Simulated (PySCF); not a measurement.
# Working out the ionisation energy of Th

Th [Rn] 6d2 7s2 (3F) → Th⁺ [Rn] 6d1 7s2 (2D). Calculation: PySCF 2.14, in cc-pVDZ-X2C; scalar relativity by spin-free X2C-1e. Frozen: [Kr] 4d10 4f14. Energies in hartree (1 hartree = 27.21139 eV):

```
             part     Th (lower)    Th⁺ (upper)
              UHF  -26444.860178  -26444.643574
MP2 opposite-spin      -0.404886      -0.395592
    MP2 same-spin      -0.229545      -0.221932
```

Question: What does Hartree-Fock give?

Answer: (-26444.643574) − (-26444.860178) = 0.216604 hartree = 5.894 eV.

Question: What do MP2 and SCS-MP2 (6/5 opposite-spin, 1/3 same-spin) give?

Answer: The opposite-spin parts differ by 0.253 eV and the same-spin parts by 0.207 eV. MP2: 5.894 + (0.253) + (0.207) = 6.354 eV. SCS-MP2: 5.894 + 1.2 × (0.253) + (0.207)/3 = 6.267 eV.

A first-order spin-orbit estimate adds 0.045 eV to MP2 (valence and next inner shell), giving 6.399 eV against 6.307 eV (measured; NIST Atomic Spectra Database, ionization energies).

A double-zeta basis recovers only part of the correlation energy.

What remains against the reference includes basis incompleteness, the frozen core and correlation beyond second order.
